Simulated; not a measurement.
Reaction (redistribution): `C[SiH2][Se]C` + `[F][Ga]([SH])[SH]` → `C[Se][SiH2]S` + `[CH3][Ga]([F])[SH]`

Isolated molecules relaxed with PBE0-D4/def2-TZVP; ΔE leaves out vibrations. CBS: MP2 limit from def2 TZ/QZ plus the TZ coupled-cluster correction, frozen cores. Functionals use def2-TZVPP. For Ga, Se outer-core shells are correlated without core-valence functions, which leaves a few kJ/mol of doubt a bond. Scalar relativity is left out up to krypton. Each species was taken in one conformer, which may not be the lowest.

```
         level  ΔE (kJ/mol)
       ωB97X-V         24.3
       ωB97M-V         23.5
          PBE0         23.1
 HF/def2-TZVPP         34.1
MP2/def2-TZVPP         22.7
 HF/def2-QZVPP         33.8
  HF/CBS(def2)         33.8
 MP2/CBS(def2)         18.3
```

Question: What does CCSD(T)/CBS give? (An estimate is asked.)

Answer: The calculation gave: +20.7 kJ/mol. The listed levels differ from it by 3.6, 2.8, 2.4, 13.4, 2.0, 13.1, 13.1, -2.4 kJ/mol.

Largest T1 diagnostic among the species: 0.013.

In def2-TZVPP, CCSD(T) changes the Hartree–Fock value by −9.0 kJ/mol (the triples alone add −1.0 kJ/mol) and MP2 changes it by −11.4 kJ/mol.

CCSD(T)/CBS has its own doubt, a few kJ/mol and more with outer-core shells, so smaller differences from it don't rank the levels.

Wall times of runs on species here (6 to 12 atoms): PBE0-D4/def2-TZVPP single point (4 runs), 1.9 to 4.3 s each; PBE0-D4/def2-TZVP vibrational analysis (3 runs), 51 s to 2.3 min each. They ran on 4 threads of Arm Neoverse V1 or Arm Neoverse V2 (where recorded). Some hosts were shared with other jobs. The program was a development build.
